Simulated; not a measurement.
## Molecular dynamics of Si₂₁H₁₀F₂

The input (input.yaml):

```yaml
crystal:
  lattice:
    - [7.67918, 0.0, 0.0]
    - [0.0, 7.67918, 0.0]
    - [0.0, 0.0, 20.254362]
  atoms:
    - { symbol: H, position: [0.409392, 0.0, 0.0493721] }
    - { symbol: H, position: [0.090608, 0.0, 0.0493721] }
    - { symbol: H, position: [0.909392, 0.0, 0.0493721] }
    - { symbol: H, position: [0.590608, 0.0, 0.0493721] }
    - { symbol: H, position: [0.409392, 0.5, 0.0493721] }
    - { symbol: H, position: [0.090608, 0.5, 0.0493721] }
    - { symbol: H, position: [0.909392, 0.5, 0.0493721] }
    - { symbol: H, position: [0.590608, 0.5, 0.0493721] }
    - { symbol: Si, position: [0.25, 0.0, 0.0921036] }
    - { symbol: Si, position: [0.75, 0.0, 0.0921036] }
    - { symbol: Si, position: [0.25, 0.5, 0.0921036] }
    - { symbol: Si, position: [0.75, 0.5, 0.0921036] }
    - { symbol: Si, position: [0.25, 0.25, 0.1591262] }
    - { symbol: Si, position: [0.75, 0.25, 0.1591262] }
    - { symbol: Si, position: [0.25, 0.75, 0.1591262] }
    - { symbol: Si, position: [0.75, 0.75, 0.1591262] }
    - { symbol: Si, position: [0.0, 0.25, 0.2261488] }
    - { symbol: Si, position: [0.5, 0.25, 0.2261488] }
    - { symbol: Si, position: [0.0, 0.75, 0.2261488] }
    - { symbol: Si, position: [0.5, 0.75, 0.2261488] }
    - { symbol: Si, position: [0.0, 0.0, 0.2931714] }
    - { symbol: Si, position: [0.5, 0.0, 0.2931714] }
    - { symbol: Si, position: [0.0, 0.5, 0.2931714] }
    - { symbol: Si, position: [0.5, 0.5, 0.2931714] }
    - { symbol: Si, position: [0.25, 0.0969069, 0.3582191] }
    - { symbol: Si, position: [0.75, 0.0969069, 0.3582191] }
    - { symbol: Si, position: [0.25, 0.4030931, 0.3404452] }
    - { symbol: Si, position: [0.75, 0.4030931, 0.3404452] }
    - { symbol: H, position: [0.25, 0.4689802, 0.407535] }
    - { symbol: H, position: [0.75, 0.4689802, 0.407535] }
    - { symbol: Si, position: [0.58543, 0.6691261, 0.4926822] }
    - { symbol: F, position: [0.5694966, 0.8340006, 0.5397832] }
    - { symbol: F, position: [0.6013634, 0.5042515, 0.5397832] }
basis:
  ecutwfc: 420.0
kpoints:
  mp_grid: { grid: [2, 2, 1] }
hamiltonian:
  xc: pbe
  dispersion: d3bj
  pseudopotentials: { kind: paw, paw: { folder: soft_1 } }
scf:
  occupations: { method: fermi_dirac, width: 0.02 }
  lower_state_search: "off"
md:
  timestep: 0.5
  n_steps: 420
  ensemble: nve
  initial_velocities: zero
  seed: 623680
  initial_site_velocities:
    - { site: 30, velocity: [0.003474, 0.0, -0.00414] }
    - { site: 31, velocity: [0.003474, 0.0, -0.00414] }
    - { site: 32, velocity: [0.003474, 0.0, -0.00414] }
  constraints: [{ sites: [0, 1, 2, 3, 4, 5, 6, 7, 8, 9, 10, 11] }]
```

Run as:

```bash
$ dft run input.yaml --threads 2 --pin off --max-ram 5120MiB --backend cpu --events-out ev --progress --plain --runs-dir out
```

It starts from an unrelaxed structure (largest force component 1.64 eV/Å).

Output, in part (step lines):

```
md step     0: t =     0.00 fs  T =    36.8 K  F+E_penalty+E_count = -15126.57155379 eV  E_kin = 0.100022 eV  conserved = -15126.47153156 eV  (16 SCF iters)
md step     1: t =     0.50 fs  T =    38.2 K  F+E_penalty+E_count = -15126.57516611 eV  E_kin = 0.103601 eV  conserved = -15126.47156552 eV  (6 SCF iters)
md step     2: t =     1.00 fs  T =    42.0 K  F+E_penalty+E_count = -15126.58558310 eV  E_kin = 0.113924 eV  conserved = -15126.47165863 eV  (8 SCF iters)
md step     3: t =     1.50 fs  T =    47.7 K  F+E_penalty+E_count = -15126.60133447 eV  E_kin = 0.129545 eV  conserved = -15126.47178904 eV  (8 SCF iters)
md step     4: t =     2.00 fs  T =    54.7 K  F+E_penalty+E_count = -15126.62034876 eV  E_kin = 0.148420 eV  conserved = -15126.47192847 eV  (9 SCF iters)
md step     5: t =     2.50 fs  T =    62.0 K  F+E_penalty+E_count = -15126.64039317 eV  E_kin = 0.168343 eV  conserved = -15126.47204980 eV  (3 SCF iters)
md step     6: t =     3.00 fs  T =    69.0 K  F+E_penalty+E_count = -15126.65949575 eV  E_kin = 0.187362 eV  conserved = -15126.47213337 eV  (3 SCF iters)
md step     7: t =     3.50 fs  T =    75.2 K  F+E_penalty+E_count = -15126.67625229 eV  E_kin = 0.204082 eV  conserved = -15126.47217077 eV  (3 SCF iters)
[... lines left out ...]
```

The steps, from the saved trajectory:

```tsv
time (fs)	T (K)	potential energy less start (eV)	conserved less start (meV/atom)
0	37	0.000	0.00
7	99	-0.169	-0.01
14	217	-0.489	-0.02
21	292	-0.695	-0.02
28	306	-0.731	-0.02
35	255	-0.594	-0.02
42	189	-0.414	-0.01
49	198	-0.439	0.00
56	229	-0.523	-0.01
63	243	-0.560	-0.01
70	246	-0.568	-0.02
77	230	-0.526	-0.02
84	203	-0.452	-0.02
91	213	-0.479	-0.02
98	217	-0.490	-0.02
105	196	-0.431	-0.01
112	202	-0.449	-0.01
119	225	-0.510	-0.01
126	250	-0.579	-0.01
133	288	-0.683	-0.01
140	306	-0.731	-0.02
147	271	-0.635	-0.02
154	221	-0.500	-0.02
161	191	-0.419	-0.01
168	219	-0.496	-0.01
175	319	-0.766	-0.02
182	377	-0.925	-0.01
189	354	-0.862	-0.01
196	309	-0.738	-0.01
203	298	-0.709	-0.01
210	314	-0.754	-0.01
```

The run went to its last step. The conserved energy stayed within 0.025 meV per atom of its start (net change -0.014 meV per atom), so the integration is sound. A run of 0.21 ps of so small a system gives no equilibrium averages. Limits of this set-up: thin slab, slab without dipole correction.

Mean squared displacements from the first frame to the last: H 0.01 Å², Si 0.11 Å², F 1.53 Å².

Last frame:

```xyz
33
Lattice="7.6792 0.0000 0.0000 0.0000 7.6792 0.0000 0.0000 0.0000 20.2544" Properties=species:S:1:pos:R:3
H 3.144 0.000 1.000
H 0.696 0.000 1.000
H 6.983 0.000 1.000
H 4.535 0.000 1.000
H 3.144 3.840 1.000
H 0.696 3.840 1.000
H 6.983 3.840 1.000
H 4.535 3.840 1.000
Si 1.920 0.000 1.865
Si 5.759 0.000 1.865
Si 1.920 3.840 1.865
Si 5.759 3.840 1.865
Si 1.975 1.929 3.152
Si 5.780 1.918 3.160
Si 1.960 5.659 3.287
Si 5.789 5.657 3.265
Si 0.047 1.914 4.353
Si 3.866 1.949 4.435
Si 0.025 5.638 4.648
Si 3.897 5.644 4.685
Si -0.095 -0.017 5.883
Si 4.037 -0.046 5.961
Si 0.019 3.650 5.844
Si 3.961 3.673 5.895
Si 1.976 0.647 6.737
Si 5.833 0.444 7.503
Si 1.976 3.158 6.998
Si 5.856 3.007 7.116
H 1.948 3.592 8.398
H 5.918 3.788 8.455
Si 4.382 6.085 9.264
F 5.219 7.012 10.251
F 4.375 4.667 10.031
```

Run time: 24 min on 2 threads of Intel(R) Xeon(R) 6975P-C (Granite Rapids), with other jobs on the host, peak memory 1.8 GiB.
